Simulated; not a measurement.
Geometry (Å), basis def2-TZVP:
```xyz
7

C      1.23448     0.05287    -0.04171
C     -0.00216    -0.19324     0.36534
O     -1.09840     0.16638    -0.36650
H      1.43068     0.55387    -0.97989
H      2.07053    -0.24970     0.56997
H     -0.20833    -0.69551     1.30547
H     -1.89961    -0.09746     0.09463
```

Output of a run of the program:

```
Functional definition: SVWN5
integrals: 0.03 GiB planned
687 factors; their error is unknown
mean field: 0.27 GiB planned
mean field evaluation 1: about -4142.5397 eV, gradient 6.8e1 eV
mean field evaluation 2: about -4128.1390 eV, gradient 1.0e2 eV
mean field evaluation 4: about -4152.2677 eV, gradient 1.0e1 eV
mean field evaluation 8: about -4152.4495 eV, gradient 1.5e-1 eV
mean field evaluation 16: about -4152.4273 eV, gradient 4.5e-5 eV
mean field -4152.42731396 eV, -152.5988891715 hartree, gradient 4.5e-5 eV, S^2 0.000000; 0 other end points of the search recorded, 0 dependent functions left out
the calculation of the forces begins
reference -4152.42734355 eV, -152.5988902591 hartree; 12, 12 occupied and 105, 105 virtual orbitals, 687 factors
relax step   1: F+E_penalty+E_count = -4152.42731396 eV  Δ(F+E_penalty+E_count) = +0.000e0 eV  max|allowed force component| = 9.066e-1 eV/Å  Δτ_max = 0.0000 Å  (28 SCF iters, accepted)
these checks for a lower state are left out or cut short: starts, cluster_reference, orbital_swaps, neighbouring_geometries, increment
integrals: 0.03 GiB planned
687 factors; their error is unknown
mean field: 0.27 GiB planned
mean field -4152.43952294 eV, -152.5993378436 hartree, gradient 1.5e-5 eV, S^2 0.000000; 0 other end points of the search recorded, 0 dependent functions left out
the calculation of the forces begins
reference -4152.43955270 eV, -152.5993389373 hartree; 12, 12 occupied and 105, 105 virtual orbitals, 687 factors
relax step   2: F+E_penalty+E_count = -4152.43952294 eV  Δ(F+E_penalty+E_count) = -1.221e-2 eV  max|allowed force component| = 3.088e-1 eV/Å  Δτ_max = 0.0094 Å  (33 SCF iters, accepted)
these checks for a lower state are left out or cut short: starts, cluster_reference, orbital_swaps, neighbouring_geometries, increment
integrals: 0.03 GiB planned
687 factors; their error is unknown
mean field: 0.27 GiB planned
mean field evaluation 32: about -4152.4412 eV, gradient 1.5e-5 eV
mean field -4152.44118292 eV, -152.5993988466 hartree, gradient 1.6e-5 eV, S^2 0.000000; 0 other end points of the search recorded, 0 dependent functions left out
the calculation of the forces begins
reference -4152.44121276 eV, -152.5993999431 hartree; 12, 12 occupied and 105, 105 virtual orbitals, 687 factors
relax step   3: F+E_penalty+E_count = -4152.44118292 eV  Δ(F+E_penalty+E_count) = -1.660e-3 eV  max|allowed force component| = 5.002e-2 eV/Å  Δτ_max = 0.0039 Å  (33 SCF iters, accepted)
these checks for a lower state are left out or cut short: starts, cluster_reference, orbital_swaps, neighbouring_geometries, increment
integrals: 0.03 GiB planned
687 factors; their error is unknown
mean field: 0.27 GiB planned
mean field -4152.44125705 eV, -152.5994015709 hartree, gradient 1.6e-5 eV, S^2 0.000000; 0 other end points of the search recorded, 0 dependent functions left out
the calculation of the forces begins
reference -4152.44128690 eV, -152.5994026677 hartree; 12, 12 occupied and 105, 105 virtual orbitals, 687 factors
relax step   4: F+E_penalty+E_count = -4152.44125705 eV  Δ(F+E_penalty+E_count) = -7.413e-5 eV  max|allowed force component| = 1.891e-2 eV/Å  Δτ_max = 0.0013 Å  (34 SCF iters, accepted)
these checks for a lower state are left out or cut short: starts, cluster_reference, orbital_swaps, neighbouring_geometries, increment
integrals: 0.03 GiB planned
687 factors; their error is unknown
mean field: 0.27 GiB planned
mean field -4152.44128342 eV, -152.5994025401 hartree, gradient 1.6e-5 eV, S^2 0.000000; 0 other end points of the search recorded, 0 dependent functions left out
the calculation of the forces begins
reference -4152.44131327 eV, -152.5994036369 hartree; 12, 12 occupied and 105, 105 virtual orbitals, 687 factors
relax step   5: F+E_penalty+E_count = -4152.44128342 eV  Δ(F+E_penalty+E_count) = -2.637e-5 eV  max|allowed force component| = 6.125e-3 eV/Å  Δτ_max = 0.0020 Å  (34 SCF iters, accepted)
these checks for a lower state are left out or cut short: starts, cluster_reference, orbital_swaps, neighbouring_geometries, increment
integrals: 0.03 GiB planned
687 factors; their error is unknown
mean field: 0.27 GiB planned
mean field -4152.44128397 eV, -152.5994025601 hartree, gradient 1.6e-5 eV, S^2 0.000000; 0 other end points of the search recorded, 0 dependent functions left out
the calculation of the forces begins
reference -4152.44131382 eV, -152.5994036570 hartree; 12, 12 occupied and 105, 105 virtual orbitals, 687 factors
relax step   6: F+E_penalty+E_count = -4152.44128397 eV  Δ(F+E_penalty+E_count) = -5.467e-7 eV  max|allowed force component| = 1.086e-3 eV/Å  Δτ_max = 0.0002 Å  (34 SCF iters, accepted)
integrals: 0.03 GiB planned
687 factors; their error is unknown
mean field: 0.27 GiB planned
mean field evaluation 64: about -4152.4413 eV, gradient 1.5e-5 eV
mean field -4152.44128397 eV, -152.5994025601 hartree, gradient 1.6e-5 eV, S^2 0.000000; 1 other end points of the search recorded, 0 dependent functions left out
the calculation of the forces begins
reference -4152.44131382 eV, -152.5994036570 hartree; 12, 12 occupied and 105, 105 virtual orbitals, 687 factors
Total energy: -4152.44131382 eV, -152.5994036570 hartree
Atom 0 at     1.232302     0.053214    -0.042453 Å, force    -0.001086    -0.000051     0.000044 eV/Å
Atom 1 at    -0.006661    -0.190873     0.360652 Å, force     0.000527     0.000146    -0.000251 eV/Å
Atom 2 at    -1.087828     0.166557    -0.366342 Å, force     0.000543    -0.000048     0.000116 eV/Å
Atom 3 at     1.427543     0.559649    -0.990972 Å, force    -0.000081    -0.000075     0.000139 eV/Å
Atom 4 at     2.074109    -0.253651     0.577616 Å, force    -0.000102    -0.000047     0.000084 eV/Å
Atom 5 at    -0.212137    -0.699471     1.312777 Å, force     0.000094     0.000116    -0.000215 eV/Å
Atom 6 at    -1.900135    -0.098226     0.096047 Å, force     0.000105    -0.000041     0.000082 eV/Å
Dipole moment:    -0.267207    -0.153746     0.278138 e Å
```

Q: Write an input that produces this run.

A: Several could match; the one computed here: 
Input:
```yaml
crystal:
  periodic: [false, false, false]
  atoms:
    - {symbol: C, position_ang: [1.23448314, 0.05287386, -0.04170676]}
    - {symbol: C, position_ang: [-0.00215821, -0.19324077, 0.36534248]}
    - {symbol: O, position_ang: [-1.09840245, 0.16637655, -0.36650046]}
    - {symbol: H, position_ang: [1.43068242, 0.55386564, -0.97988651]}
    - {symbol: H, position_ang: [2.07052958, -0.24969872, 0.56997192]}
    - {symbol: H, position_ang: [-0.20832812, -0.69551305, 1.30547308]}
    - {symbol: H, position_ang: [-1.89961387, -0.09746483, 0.09463082]}
basis:
  gaussian:
    orbitals: def2-TZVP
hamiltonian:
  xc: {name: SVWN5}
relax: {f_tol: 0.003, max_steps: 100}
```
